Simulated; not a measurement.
Values are calculated unless marked as measured or tabulated.
The nobelium ion No50+, configuration [Kr] 4d10 4f6. Level of theory: Dirac Kohn-Sham, PBE, spin-unpolarised, spherical densities, point nucleus; open shells are shared between the two j in proportion to 2j + 1 (a radial shooting solver on a logarithmic mesh with Libxc functionals).

Unscreened Slater integrals over Kohn-Sham orbitals (cm^-1). Large and small components are both included. Empty in this configuration: 5s1/2.

integral          value
F0(4f7/2,4f7/2)  749040
F2(4f7/2,4f7/2)  402340
F4(4f7/2,4f7/2)  264040
F6(4f7/2,4f7/2)  193690
F0(4f7/2,4f5/2)  754600
F2(4f7/2,4f5/2)  404300
F4(4f7/2,4f5/2)  265080
G2(4f7/2,4f5/2)  398390
G4(4f7/2,4f5/2)  261380
G6(4f7/2,4f5/2)  191710
F0(4f7/2,4d5/2)  708230
F2(4f7/2,4d5/2)  351340
F4(4f7/2,4d5/2)  227600
G1(4f7/2,4d5/2)  349980
G3(4f7/2,4d5/2)  244480
G5(4f7/2,4d5/2)  180540
F0(4f7/2,4d3/2)  720680
F2(4f7/2,4d3/2)  360090
G3(4f7/2,4d3/2)  254060
G5(4f7/2,4d3/2)  186760
F0(4f7/2,5s1/2)  503750
G3(4f7/2,5s1/2)   54919
F0(4f5/2,4f5/2)  760350
F2(4f5/2,4f5/2)  406500
F4(4f5/2,4f5/2)  266320
F0(4f5/2,4d5/2)  712840
F2(4f5/2,4d5/2)  350950
F4(4f5/2,4d5/2)  226470
G1(4f5/2,4d5/2)  344470
G3(4f5/2,4d5/2)  240740
G5(4f5/2,4d5/2)  177790
F0(4f5/2,4d3/2)  725580
F2(4f5/2,4d3/2)  360030
G1(4f5/2,4d3/2)  367690
G3(4f5/2,4d3/2)  254340
F0(4f5/2,5s1/2)  505430
G3(4f5/2,5s1/2)   53888
F0(4d5/2,4d5/2)  685960
F2(4d5/2,4d5/2)  348260
F4(4d5/2,4d5/2)  236830
F0(4d5/2,4d3/2)  696670
F2(4d5/2,4d3/2)  352230
G2(4d5/2,4d3/2)  348330
G4(4d5/2,4d3/2)  237030
F0(4d5/2,5s1/2)  495680
G2(4d5/2,5s1/2)   63087
F0(4d3/2,4d3/2)  708150
F2(4d3/2,4d3/2)  357530
F0(4d3/2,5s1/2)  499400
G2(4d3/2,5s1/2)   59386
F0(5s1/2,5s1/2)  421700

Run time: the run behind this took 0.15 s of wall time on one thread (processor not recorded).
